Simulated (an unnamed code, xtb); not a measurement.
Pulling on the Zn1–H2 bond in H2Zn (SMILES [ZnH2]) (multiplicity 1 held, fragments rigid). Energies count from the point at 1.544 Å.
Geometry at that point (charge 0, multiplicity 1):
```xyz
3

Zn     0.000     0.000     0.000
H      0.000     0.000     1.544
H      0.000     0.000    -1.544
```

| level | energy at R = 4.941 Å (eV) | cost |
|---|---|---|
| GFN2-xTB | 4.192 | - |
| R-HF/def2-SVP | 6.322 | - |
| U-HF/def2-SVP | 2.701 | - |
| R-MP2/def2-SVP | 5.053 | - |
| U-MP2/def2-SVP | 3.377 | - |
| R-SCS-MP2/def2-SVP | 4.719 | - |
| U-SCS-MP2/def2-SVP | 3.448 | - |
| R-CCSD/def2-SVP | 3.700 | - |
| U-CCSD/def2-SVP | 3.448 | - |
| R-CCSD(T)/def2-SVP | 3.058 | - |
| U-CCSD(T)/def2-SVP | 3.461 | - |
| R-CCSDT/def2-SVP | 3.466 | - |
| R-CCSDT(Q)/def2-SVP | 3.378 | - |
| CASSCF(2,2)/def2-SVP | 3.147 | - |
| SC-NEVPT2 on CASSCF(2,2)/def2-SVP | 3.366 | ×1 |
| FIC-NEVPT4(SD) on CASSCF(2,2)/def2-SVP | 3.454 | ×1 |
| FIC-MRCISD on CASSCF(2,2)/def2-SVP | 3.464 | - |
| FIC-MRCISD+Q on CASSCF(2,2)/def2-SVP | 3.484 | ×1 |

The rows run from 2.701 (U-HF/def2-SVP) to 6.322 eV (R-HF/def2-SVP). In def2-SVP the value moves R-HF 6.322, R-MP2 5.053, R-CCSD 3.700, R-CCSD(T) 3.058, a shift of -3.263 from R-HF to R-CCSD(T). With the bond pulled this far, coupled cluster on a closed-shell reference breaks down: R-CCSD ends too high and R-CCSD(T) too low (U-CCSD(T) gives 3.461 and FIC-MRCISD+Q 3.484 eV), which is a failure of those methods and not the bond's true energy.

R- and RO- levels are restricted; in cc, def2 and unpolarised 6-31G sets they are followed outwards from rest. Unrestricted levels (U-) break spin symmetry where that is lower. Active spaces are followed from a long bond inwards. Curves can end on different states.

Frozen-core correlation.

Doubts at one or more of the structures used: a restricted determinant that unrestricted orbitals would lower (R-HF/def2-SVP, R-MP2/def2-SVP, R-SCS-MP2/def2-SVP, R-CCSD/def2-SVP, R-CCSD(T)/def2-SVP, R-CCSDT/def2-SVP, R-CCSDT(Q)/def2-SVP); a spin-contaminated determinant (U-HF/def2-SVP, U-MP2/def2-SVP, U-SCS-MP2/def2-SVP, U-CCSD/def2-SVP, U-CCSD(T)/def2-SVP); other coupled-cluster roots lie near (R-CCSD/def2-SVP, R-CCSD(T)/def2-SVP, R-CCSDT/def2-SVP, R-CCSDT(Q)/def2-SVP); T1 above 0.05 (R-CCSD/def2-SVP, R-CCSD(T)/def2-SVP, R-CCSDT/def2-SVP, R-CCSDT(Q)/def2-SVP).

The values were computed with the unnamed code with Gaussian orbitals; xtb for the GFN methods.  The GFN methods have no spin term and hold the electronic entropy of 300 K.

Costs are rough ratios of core time to SC-NEVPT2 on CASSCF(2,2)/def2-SVP (about 1.4 s over the structures, on one shared machine); a dash marks a level with no comparable run of its own.
